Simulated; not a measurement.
CH$_{7}$B$_{2}$N, SMILES `BCBN`. Charge 0, multiplicity 1.

```xyz
11

B     1.384   -0.540   -0.734
C     0.762   -0.137    0.616
B    -0.510    0.710    0.185
N    -1.766    0.122    0.089
H     1.164   -1.615   -1.217
H     2.041    0.240   -1.365
H     0.463   -0.986    1.235
H     1.408    0.550    1.173
H    -0.416    1.871   -0.096
H    -2.590    0.634   -0.178
H    -1.940   -0.848    0.292
```

Q: List the harmonic frequencies (cm⁻¹, unscaled) at PBE0-D4/def2-TZVP. (An estimate is asked.)

A: The calculation gave: 34, 215, 231, 380, 571, 605, 694, 805, 848, 886, 960, 1023, 1046, 1079, 1108, 1161, 1253, 1377, 1444, 1640, 2562, 2605, 2636, 3052, 3121, 3612, 3711.

Q: Is this a minimum?

A: Yes, all 27 modes are real.

Q: Give the ideal-gas thermochemistry at 298.15 K and 1 bar (rigid rotor, harmonic oscillator; point group C1, symmetry number 1).

A: Zero-point energy 231.2 kJ/mol; H(298) − E = 249.3 kJ/mol; entropy 314.2 J/(mol·K), of which translation 158.8, rotation 101.8, vibration 53.6; G(298) − E = 155.6 kJ/mol. Modes under 100 cm⁻¹ are hindered rotations or soft bends, so the harmonic entropy is rough.

Q: And at 400, 500, 600, 800 and 1000 K?

A: 
```csv
T (K),H − E (kJ/mol),S (J/mol/K),G − E (kJ/mol)
400,259.9,344.6,122.1
500,272.5,372.6,86.2
600,286.8,398.6,47.6
800,319.4,445.3,-36.9
1000,356.0,486.1,-130.1
```

Q: Rotational constants (cm⁻¹)?

A: 0.5794, 0.1543, 0.1462.

Wall-clock times of runs on this molecule (11 atoms): PBE0-D4/def2-TZVP relaxation, 85 s; PBE0-D4/def2-TZVP vibrational analysis, 2.4 min. They ran on 2 threads of Arm Neoverse V1. The hosts were shared with other jobs. The program was a development build.
